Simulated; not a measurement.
Start from `C=CB(N)[SiH3]` and change one atom or group to get `C=CB(N)CF`.

PBE0-D4/def2-TZVP geometries, multiplicity 1. Each molecule was computed in one conformer, which needn't be the lowest.

```csv
property,`C=CB(N)[SiH3]`
HOMO energy (PBE0/def2-TZVPP) / eV,-7.45
LUMO energy (PBE0/def2-TZVPP) / eV,-0.97
HOMO energy (PBE/def2-TZVPP) / eV,-6.33
LUMO energy (ωB97M-V/def2-TZVPP) / eV,1.04
size of the dipole moment (PBE/def2-TZVPP) / D,2.31
HOMO–LUMO gap (PBE0/def2-TZVPP) / eV,6.47
```

(1) What does the change do to each property? (Best estimate.)

## Answers

(1) Computed: 
| property | `C=CB(N)CF` | shift |
| --- | --- | --- |
| HOMO energy (PBE0/def2-TZVPP) / eV | -7.61 | -0.16 |
| LUMO energy (PBE0/def2-TZVPP) / eV | -0.78 | 0.19 |
| HOMO energy (PBE/def2-TZVPP) / eV | -6.43 | -0.10 |
| LUMO energy (ωB97M-V/def2-TZVPP) / eV | 1.29 | 0.25 |
| size of the dipole moment (PBE/def2-TZVPP) / D | 3.06 | 0.75 |
| HOMO–LUMO gap (PBE0/def2-TZVPP) / eV | 6.83 | 0.36 |

With PBE0 the HOMO falls by 0.16 eV and the LUMO rises by 0.19 eV, so the gap widens by about 0.35 eV. PBE moves the HOMO by -0.10 eV and ωB97M-V by -0.26 eV. Dipoles are sizes alone; their direction can turn.

Positive LUMOs are unbound, so they and the gaps depend on the basis.

Wall times of runs on species here (13 atoms): PBE0-D4/def2-TZVPP single point (2 runs), 3.2 to 3.5 s each; wB97M-V/def2-TZVPP single point (2 runs), 13 s each; PBE0-D4/def2-TZVP relaxation (2 runs), 38 to 73 s each. They ran on 4 threads of Arm Neoverse V1 or Intel Xeon Platinum 8375C. The hosts were shared, and the program was a development build.
